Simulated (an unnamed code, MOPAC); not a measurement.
Si29H30(CH3)6 nanodot, groups spread as far apart as possible, neutral singlet in the gas phase. 

Cartesian coordinates (Å):
```xyz
83

Si     0.2777     0.0026     0.0007
Si    -1.0832    -1.3477     1.3609
Si    -1.0849     1.3486    -1.3617
Si     1.6558    -1.3549    -1.3323
Si     1.6495     1.3649     1.3353
Si    -2.4324    -2.7483     0.0200
Si    -2.4357    -0.0024    -2.7507
Si    -2.4389     0.0021     2.7467
Si    -2.4452     2.7436    -0.0265
Si     0.3191    -2.7230    -2.7082
Si     0.2903    -2.7005     2.7207
Si     0.2904     2.7043    -2.7171
Si     0.3059     2.7365     2.7009
Si     3.0377    -2.7339    -0.0076
Si     3.0123     0.0020    -2.7041
Si     3.0021     0.0105     2.7138
Si     3.0354     2.7442     0.0152
Si    -3.7533    -1.4870    -1.4742
Si    -3.7639     1.4735     1.4627
Si    -1.1486    -4.0725    -1.4529
Si    -1.1498    -1.4800    -4.0673
Si    -1.1638     1.4937     4.0587
Si    -1.1678     4.0771     1.4428
Si     1.7699    -4.0573     1.4810
Si     1.7529    -1.4486     4.0843
Si     1.7646     1.4607    -4.0763
Si     1.7667     4.0638    -1.4760
Si     4.3644    -1.4644     1.4751
Si     4.3708     1.4751    -1.4596
H      1.2132    -3.5894    -3.5677
H     -0.5839    -3.5748     3.5948
H     -0.5827     3.5770    -3.5939
H      1.1950     3.6088     3.5596
H      3.8800    -0.8868    -3.5683
H      3.8675     0.9000     3.5794
H     -4.3899    -2.4635    -2.4404
H     -4.8808    -0.7758    -0.7702
H     -4.8813     0.7528     0.7523
H     -4.4136     2.4451     2.4250
H     -2.1182    -4.7099    -2.4238
H     -0.4358    -5.1912    -0.7403
H     -2.1167    -2.4579    -4.6978
H     -0.4388    -0.7729    -5.1903
H     -2.1388     2.4702     4.6790
H     -0.4559     0.7957     5.1892
H     -2.1375     4.7133     2.4143
H     -0.4621     5.1966     0.7244
H      1.0628    -5.1889     0.7838
H      2.7381    -4.6745     2.4658
H      1.0383    -0.7308     5.1962
H      2.7253    -2.4192     4.7140
H      1.0611     0.7437    -5.1958
H      2.7367     2.4379    -4.6962
H      1.0586     5.1950    -0.7790
H      2.7338     4.6819    -2.4614
H      4.9922    -2.4282     2.4573
H      5.4873    -0.7487     0.7722
H      5.4879     0.7576    -0.7492
H      5.0062     2.4378    -2.4378
C     -3.5173    -3.8817     1.1080
H     -4.0777    -4.5972     0.4731
H     -4.2468    -3.2871     1.6930
H     -2.8844    -4.4565     1.8142
C      4.1061     3.8314     1.1589
H      4.7395     3.1943     1.8089
H      3.4598     4.4590     1.8053
H      4.7642     4.4953     0.5631
C     -3.5313     3.8689    -1.1215
H     -4.2442     3.2682    -1.7202
H     -2.8965     4.4562    -1.8156
H     -4.1099     4.5730    -0.4901
C      4.1161    -3.8172    -1.1476
H      3.4742    -4.4479    -1.7954
H      4.7756    -4.4781    -0.5499
H      4.7482    -3.1777    -1.7963
C     -3.5274     1.0786    -3.8845
H     -4.2684     1.6489    -3.2899
H     -4.0752     0.4414    -4.6077
H     -2.9013     1.7979    -4.4504
C     -3.5199    -1.0783     3.8909
H     -4.2419    -1.6782     3.3023
H     -4.0885    -0.4376     4.5949
H     -2.8837    -1.7706     4.4787
```
Charge 0, spin multiplicity 1.

All levels are single points at this geometry (PBE-D3(BJ)/def2-SVP); Pople sets use spherical d functions. Orbital energies aren't observables, and empty levels follow the basis.

| level | HOMO (eV) | LUMO (eV) | gap (eV) | dipole (D) | vertical IE, Delta-SCF (eV) |
|---|---|---|---|---|---|
| PBE-D3(BJ)/def2-SVP in the unnamed code | -5.92 | -2.21 | 3.71 | 1.26 | 7.24 |
| PBE0-D3(BJ)/def2-SVP in the unnamed code | -6.89 | -1.61 | 5.27 | 1.20 | – |
| AM1 in MOPAC | -9.48 | -1.71 | 7.77 | 0.43 | – |
| PM3 in MOPAC | -8.25 | -2.65 | 5.60 | 0.70 | – |
| PM6 in MOPAC | -8.03 | -2.10 | 5.93 | 1.46 | – |
| PM7 in MOPAC | -9.22 | -0.57 | 8.65 | 0.97 | – |

The unnamed code is a quantum-chemistry and plane-wave program.
